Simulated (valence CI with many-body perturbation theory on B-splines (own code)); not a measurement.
# At LXXII in three bases

Calculated by relativistic CI+MBPT: four valence electrons over a frozen Dirac-Fock core [Ne], radial functions for each j: 9 s, 9 p, 8 d, 6 f, 3 g, 1 h, with the one-electron correlation potential Σ1 (screened to all orders), the two-electron term Σ2, the three-electron term Σ3, Breit, model QED; selected single and double excitations, second order for the rest, scaled by the run's own slope (own B-spline code, finite nucleus).

The last digits are not significant, and no measured levels were compared; by estimate large intervals hold to a few tenths of a per cent, small ones and those within an open d or f shell to about a per cent.

The reference run has the lowest level (3s^2 3p1/2^2) J=0 and an ionisation energy of 9329.13 eV. Its largest variational space holds 20000 state functions.

Levels are named by their leading jj configuration (3d3/2^4 stands for four electrons in 3d with j = 3/2), which in mixed levels can hold well under half, so a name can repeat and another be missing.

Changed runs:
A. basis 6 s, 6 p, 5 d, 3 f, 1 g
B. basis 5 s, 5 p, 4 d, 2 f

Excitation energies of the reference run in cm⁻¹, and shifts in cm⁻¹:

| Level | Reference | A | B |
| --- | --- | --- | --- |
| (3s^2 3p1/2 3p3/2) J=1 | 5565250 | -115 | -360 |
| (3s^2 3p1/2 3p3/2) J=2 | 5651720 | +16 | +74 |
| (3s 3p1/2^2 3p3/2) J=2 | 7284910 | -129 | -389 |
| (3s 3p1/2^2 3p3/2) J=1 | 7530790 | -30 | -56 |
| (3s^2 3p1/2 3d3/2) J=2 | 7681220 | +94 | +254 |
| (3s^2 3p1/2 3d3/2) J=1 | 8134100 | +353 | +1300 |
| (3s^2 3p1/2 3d5/2) J=2 | 9119890 | +147 | +486 |
| (3s^2 3p1/2 3d5/2) J=3 | 9137510 | +280 | +922 |
| (3s 3p1/2^2 3d3/2) J=1 | 9444200 | +22 | +51 |
| (3s 3p1/2^2 3d3/2) J=2 | 9517510 | +127 | +438 |
| (3s 3p1/2^2 3d5/2) J=3 | 10837400 | +129 | +335 |
| (3s 3p1/2^2 3d5/2) J=2 | 10972900 | +315 | +1078 |
| Ionisation energy (eV) | 9329.13 | -0.033 | -0.12 |

Timing: 3 timed runs behind this took 11 to 33 s of wall time each, on one thread of Arm Neoverse V1. The hosts were shared with other jobs.
